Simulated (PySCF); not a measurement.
Compound: C6H8O.
Atom-mapped SMILES: `[OH:1][CH2:2][CH:3]1[CH:4]=[CH:5][CH:6]=[CH:7]1` (hydrogens: H8 on O1; H9, H10 on C2; H11 on C3; H12 on C4; H13 on C5; H14 on C6; H15 on C7)

Torsions of this conformer, `[OH:1][CH2:2][CH:3]1[CH:4]=[CH:5][CH:6]=[CH:7]1`: O1–C2–C3–C4 55°, H–O1–C2–C3 50°.

The closed-shell ground state was solved at several levels (PySCF, density fitting, gas phase, non-relativistic). Isolated species at its GFN2-xTB geometry (one conformer only).

```csv
level,basis functions,total energy (Eh),HOMO (eV),LUMO (eV),gap (eV),dipole (D)
B3LYP/pcJ-1,269,-308.6432,-6.30,-1.01,5.29,1.51
PBE0/pcSseg-1,159,-308.2297,-6.55,-0.83,5.72,1.48
```

(1) What might B3LYP/def2-SVPD (207 basis functions) give for the same quantities?

(2) Over all these levels, which gives the widest orbital gap and which the narrowest?

(3) How far do the dipole and the HOMO energy spread over the levels?

Results:

(1) Total energy -308.4232 Eh, HOMO -6.35 eV, LUMO -1.10 eV, gap 5.25 eV, dipole 1.59 D.

(2) PBE0/pcSseg-1 (global hybrid, 25 % exact exchange) has the widest, 5.72 eV, and B3LYP/def2-SVPD (global hybrid, 20 % exact exchange) the narrowest, 5.25 eV. Functional and basis both differ between the two, so the spread mixes both effects.

(3) The dipole runs from 1.48 to 1.59 D (mean 1.53 D) and the HOMO from -6.55 to -6.30 eV.

Wall time of the runs with 15 atoms in the input: PBE0/pcSseg-1 NMR shielding, 16 s; TDDFT B3LYP/def2-SVPD, 29 s; B3LYP/pcJ-1 indirect spin-spin coupling, 40 s. They ran on one thread (processor not recorded). The times give a sense of scale, and aren't a controlled comparison.
